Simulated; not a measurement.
Values are calculated unless marked as measured or tabulated.
Re, configuration [Xe] 4f14 5d3.5 6s2 6p1.5 (fractional occupations, a model configuration). Code: a radial shooting solver on a logarithmic mesh with Libxc functionals. Model: scalar-relativistic Kohn-Sham, PBE, spin-unpolarised, spherical densities, point nucleus.

Unscreened Slater integrals over Kohn-Sham orbitals (hartree).

integral,value
"F0(6p,6p)",0.22671
"F2(6p,6p)",0.11963
"F0(6p,6s)",0.25965
"G1(6p,6s)",0.15017
"F0(6p,5d)",0.28323
"F2(6p,5d)",0.088596
"G1(6p,5d)",0.046161
"G3(6p,5d)",0.035047
"F0(6p,4f)",0.30399
"F2(6p,4f)",0.026258
"G2(6p,4f)",0.0061392
"G4(6p,4f)",0.0055933
"F0(6s,6s)",0.31765
"F0(6s,5d)",0.37200
"G2(6s,5d)",0.098717
"F0(6s,4f)",0.41840
"G3(6s,4f)",0.012115
"F0(5d,5d)",0.51287
"F2(5d,5d)",0.26257
"F4(5d,5d)",0.17224
"F0(5d,4f)",0.66996
"F2(5d,4f)",0.15202
"F4(5d,4f)",0.070802
"G1(5d,4f)",0.055497
"G3(5d,4f)",0.049347
"G5(5d,4f)",0.038715
"F0(4f,4f)",1.5882
"F2(4f,4f)",0.77234
"F4(4f,4f)",0.48823
"F6(4f,4f)",0.35231

Derived for the open shells (J is the average intra-shell exchange parameter used in DFT+U). 5d: Racah B = F2/49 - 5 F4/441 = 0.003406 hartree, C = 35 F4/441 = 0.01367 hartree, C/B = 4.01, F4/F2 = 0.656, J = (F2 + F4)/14 = 0.03106 hartree. 6p: J = F2/5 = 0.02393 hartree.

The run behind this took 0.14 s (wall time) on one thread (processor not recorded).
